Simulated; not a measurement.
Ne V, 6 electrons, occupied as [He] 2s2 2p2. Method: non-relativistic Kohn-Sham, exchange-only B88, spin-polarised, spherical densities, point nucleus; open shells are filled with parallel spins first; computed with a radial shooting solver on a logarithmic mesh with Libxc functionals.

Unscreened Slater integrals over Kohn-Sham orbitals (cm^-1). They are taken over the spin-up orbitals.

integral     value
F0(2p,2p)   286500
F2(2p,2p)   134390
F0(2p,2s)   271330
G1(2p,2s)   161800
F0(2p,1s)   396690
G1(2p,1s)    56767
F0(2s,2s)   261260
F0(2s,1s)   367300
G0(2s,1s)    31543
F0(1s,1s)  1307500

Derived for the open shells (J is the average intra-shell exchange parameter used in DFT+U). 2p: J = F2/5 = 26880 cm^-1; in LS coupling 1D lies 6 F2/25 = 32250 cm^-1 above 3P.

The run behind this needed 0.08 s of wall time on one thread (processor not recorded).
